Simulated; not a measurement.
Reactions of `[SiH3][SiH2]BC=S`.

Gas-phase electronic energies from the program, PBE0-D4/def2-TZVP geometries. CBS: MP2 limit from def2 TZ/QZ plus the TZ coupled-cluster correction, frozen cores. This one scheme is used for every species. For Ga, Ge outer-core shells are correlated without core-valence functions, which leaves a few kJ/mol of doubt a bond. Scalar relativity is left out up to krypton. Each species was taken in one conformer, which may not be the lowest. Close contacts that the SMILES don't draw, and that count in the energies: S···B 2.18 Å in `[SiH3][SiH2]BC=S`; S···B 2.17 Å in `BC=S`; H···Ga 1.97 Å in `[SiH3][SiH2]B[CH]([GaH2])[GeH3]`.

(1) Order these by ΔE at CCSD(T)/CBS, lowest first. (Best estimate.)
A. `[SiH3][SiH2]BC=S` + `OBF` → `FBO[SiH2][SiH3]` + `BC=S`
B. `[SiH3][SiH2]BC=S` + HCl → `[SiH3][SiH2]BCl` + `C=S`
C. `[SiH3][SiH2]BC=S` + `[CH3][Al]([NH2])[NH2]` → `CBC=S` + `[NH2][Al]([NH2])[SiH2][SiH3]`
D. `[SiH3][SiH2]BC=S` + `CB[SiH3]` → `[SiH3]B[SiH2][SiH3]` + `CBC=S`
E. `[SiH3][SiH2]BC=S` + `COBCl` → `[SiH3][SiH2]OBCl` + `CBC=S`
F. `[SiH3][SiH2]BC=S` + `CO[SiH2]N` → `N[SiH2]O[SiH2][SiH3]` + `CBC=S`
G. `[SiH3][SiH2]BC=S` + `O[SiH2]S` → `[SiH3][SiH2]O[SiH2]S` + `BC=S`
H. `[SiH3][SiH2]BC=S` + `[GaH2][CH2][GeH3]` → `[SiH3][SiH2]B[CH]([GaH2])[GeH3]` + `C=S`

Largest T1 diagnostic: 0.021, for `BC=S`.

Answers

(1) F (-196.5 kJ/mol), E (-170.9 kJ/mol), G (-93.2 kJ/mol), A (-75.7 kJ/mol), B (-52.8 kJ/mol), H (-31.4 kJ/mol), C (-16.1 kJ/mol), D (+8.2 kJ/mol).

Wall-clock times of runs on species here (2 to 18 atoms): PBE0-D4/def2-TZVP relaxation (20 runs), 0.65 to 88 s each on 2 to 4 threads, plus one NVIDIA H100 GPU for 3 of the runs; PBE0-D4/def2-TZVP vibrational analysis (12 runs), 1.5 s to 3.2 min each on 2 to 4 threads. They ran on various AMD EPYC, Arm Neoverse and Intel Xeon processors (where recorded). Some hosts and some GPUs were shared, and the program was a development build.
